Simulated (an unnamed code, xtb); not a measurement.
# Isomers of C2H2F3Ga in order of energy

3 gas-phase structures of C2H2F3Ga, found in a search over its isomers (lower ones may exist). Each was relaxed with GFN2-xTB:

A. `F/C=[CH]/[Ga]([F])[F]`, a singlet
B. `C=[C](F)[Ga]([F])[F]`, a singlet
C. `F/C=[CH]\[Ga]([F])[F]`, a singlet

Q: Make a reasoned guess at their ranking by r2SCAN-D4/def2-SVP single-point energy.

A: Calculated order at r2SCAN-D4/def2-SVP: A (0.0), C (2.1), B (6.1) kcal/mol.

Energies above the lowest of each column, in kcal/mol; the last columns are at PBE0-D3(BJ)/def2-SVP geometries:

```json
{"structure": "A", "GFN2-xTB": "2.4", "HF/STO-3G": "0.0", "r2SCAN-D4/def2-SVP": "0.0", "PBE0-D3(BJ)/def2-SVP": "0.0", "CCSD(T)/def2-SVP + ΔMP2/def2-TZVPP": "0.0"}
{"structure": "C", "GFN2-xTB": "0.0", "HF/STO-3G": "0.0", "r2SCAN-D4/def2-SVP": "2.1", "PBE0-D3(BJ)/def2-SVP": "0.2", "CCSD(T)/def2-SVP + ΔMP2/def2-TZVPP": "0.6"}
{"structure": "B", "GFN2-xTB": "1.6", "HF/STO-3G": "7.5", "r2SCAN-D4/def2-SVP": "6.1", "PBE0-D3(BJ)/def2-SVP": "5.5", "CCSD(T)/def2-SVP + ΔMP2/def2-TZVPP": "5.7"}
```

CCSD(T)/def2-SVP + ΔMP2/def2-TZVPP has A and C within 1 kcal/mol of each other at the bottom, and every level picks one of them. Flexible structures stand in one conformer each, not always the lowest. ΔMP2 is the change of the MP2 energy from the smaller to the larger basis.

Programs: unnamed code, xtb 6.7.1.

Wall-clock times with 8 atoms in the input: unnamed code (18 runs), 0.55 s to 2.3 min each. They ran on 2 threads of Intel Xeon Platinum 8259CL (Skylake/Cascade Lake). Each time covers all that its run computed. The hosts were shared with other jobs. The unnamed code was a development build.
